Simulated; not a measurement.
Molecule: BaF, charge 1, multiplicity 1. 
Coordinates optimised at B3LYP-D3(BJ)/def2-TZVP:
```
Ba
F 1 2.0944
```
Charge +1, spin multiplicity 1.

Wanted: vertical electron affinity (to the doublet state of charge +0; a negative value means that the extra electron is unbound and the number depends on the basis; each state is the SCF solution reached for its spin), in eV. Cores are frozen in MP2, double hybrids, RPA and coupled cluster. Open shells: UHF or UKS. Spin-orbit coupling is left out. Frozen are the shells of the preceding noble gas and the d and f shells that filled before the atom's block. The outer core of K, Ca and their heavier congeners is not correlated, a term that matters for these elements. Elements after Kr use the def2 effective core potentials (scalar-relativistic). CBS marks a two-point X^-3 extrapolation of the correlation energy; Hartree-Fock from the larger set. [CCSD(T)-MP2]/basis is that difference in the basis named.

```tsv
level	program	vertical electron affinity (eV)
SVWN5/def2-TZVPD	unnamed code	4.94
wB97X/def2-TZVPD	unnamed code	4.41
B2PLYP/def2-TZVPD	unnamed code	4.59
MP2/def2-TZVPPD	unnamed code	4.32
MP2/def2-QZVPPD	unnamed code	4.34
MP2/CBS(def2-TZVPPD,def2-QZVPPD)	unnamed code	4.34
RI-MP2/def2-TZVPPD	unnamed code	4.32
SCS-MP2/def2-SVPD	unnamed code	4.32
SCS-MP2/def2-TZVPPD	unnamed code	4.32
SCS-MP2/def2-QZVPPD	unnamed code	4.33
CCSD/def2-SVPD	unnamed code	4.36
CCSD/CBS(def2-TZVPPD,def2-QZVPPD)	unnamed code	4.37
CCSD(T)/def2-SVPD	unnamed code	4.36
RI-MP2/CBS(def2-TZVPPD,def2-QZVPPD)+[CCSD(T)-MP2]/def2-TZVPPD	unnamed code	4.37
```
